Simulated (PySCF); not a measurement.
Compounds:
1. SMILES O=COCC(F)=C(F)F, C₄H₃F₃O₂
2. `Clc1cc[nH]n1`, C₃H₃ClN₂
3. SMILES FC1(F)c2ccccc21, C₇H₄F₂
4. `InChI=1S/C7H8O2/c1-2-3-4-5-6-9-7-8/h2-7H,1H2/b4-3+,6-5+`
5. `InChI=1S/C6H5ClO/c1-6(5-7)3-2-4-8/h4H,1,5H2`
6. `InChI=1S/C4H3F3O2/c5-4(6,7)2-1-3(8)9/h1-2H,(H,8,9)/b2-1+`

Level of theory: GIAO PBE0/pcSseg-1 shieldings, geometry: GFN2-xTB, in PySCF (non-relativistic, fast rotation and ring inversion assumed for equivalent nuclei, no solvent, one computed conformer).

Scale: ¹H (σ = 31.72 ppm) and ¹³C (σ = 186.93 ppm) vs TMS (reference shieldings calculated alike). Acid and N–H amide carbonyl carbons lie up to 10 ppm further downfield in solution (hydrogen bonding). Shifts are as computed. Against solution values, carbons near 30 ppm lie about +3 ppm off and those near 130 ppm about +5 ppm; carbons on Cl a further +6 ppm (rms about the fit 2.1 ppm; single classes can miss by 10 ppm). Of 1328 compounds with measured shifts, 309 miss one by over three times the rms of a fit or turn the order of signals round; such compounds aren't used in these exercises. Signals without a measured value on file couldn't be tested in this way; 1H shifts scatter by 0.2 ppm about their fit, and single ones miss by 0.5 ppm. Carbons bonded to Cl come out too deshielded. OH and NH positions are gas-phase values without hydrogen bonding to other molecules.

Q: Which show a ¹H signal above 9 ppm from a carbon-bound hydrogen?

A: 5 (9.69: hydrogen on an aldehyde carbonyl carbon).

Q: Which show a ¹H signal between 3 and 4.5 ppm from a carbon-bound hydrogen?

A: 5 (4.22: hydrogen on an allylic sp3 CH2 bonded to Cl).

Q: Which give exactly 6 ¹³C signals?

A: 5 (δ 180.6, 144.8, 135.8, 98.8, 96.8, 54.8).

Cost: 6 timed runs behind this (PBE0/pcSseg-1 NMR shielding; inputs of 9 to 17 atoms) took 14 to 37 s of wall time each (median 21 s), on one thread of various Arm Neoverse and Intel Xeon processors (where recorded). Some hosts were shared with other jobs, which can slow a run.
